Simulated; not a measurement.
The numbers below are computed, except where a source is named.
Correlation energies from several functionals, in hartree. Species: Og [Rn] 5f14 6d10 7s2 7p6; Mo40+ [He]; Po+ [Hg] 6p3; Ra+ [Rn] 7s1. Level of theory: non-relativistic Kohn-Sham, exchange-only B88, spin-polarised, spherical densities, point nucleus (a radial shooting solver on a logarithmic mesh with Libxc functionals). Every spin shell is full or empty, so the densities are truly spherical. Functionals are evaluated on that one density, not self-consistently.

| functional | Og | Mo40+ | Po+ | Ra+ |
|---|---|---|---|---|
| PW92 | -12.883 | -0.28655 | -8.6961 | -9.1459 |
| VWN5 | -12.931 | -0.28725 | -8.7316 | -9.1820 |
| PZ | -12.905 | -0.28798 | -8.7024 | -9.1567 |
| Wigner | -6.4039 | -0.11199 | -4.4272 | -4.6783 |
| Chachiyo | -12.759 | -0.28555 | -8.6016 | -9.0494 |
| PBE | -7.8549 | -0.048215 | -5.1281 | -5.4031 |
| LYP | -6.5793 | -0.050019 | -4.5036 | -4.7312 |
| PW91 | -8.3869 | -0.074366 | -5.5014 | -5.7950 |
| OP (B88) | -6.4958 | -0.083000 | -4.4133 | -4.6413 |
| SCAN | -7.9052 | -0.045654 | -5.1575 | -5.4377 |
| B95 | -9.8515 | -0.10404 | -6.3691 | -6.7347 |
| Tao-Mo | -7.7185 | -0.033588 | -5.0136 | -5.2850 |

Run times: 4 timed runs behind this took 0.04 to 0.24 s of wall time each, on one thread (processor not recorded).
